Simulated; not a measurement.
The input:
Input:
```yaml
crystal:
  periodic: [false, false, false]
  atoms:
    - {symbol: Cl, position_ang: [-0.00000000, -0.00000000, -1.43741497]}
    - {symbol: Br, position_ang: [0.00000000, 0.00000000, 0.69817298]}
basis:
  gaussian:
    orbitals: aug-cc-pVDZ
hamiltonian:
  xc: b3lyp
```

### Question
What does this run give for the total energy, number of basis functions?

### Answer

```
Quantity                          Result
-------------------------  -------------
total energy               -3034.3545 Eh
number of basis functions             63
```
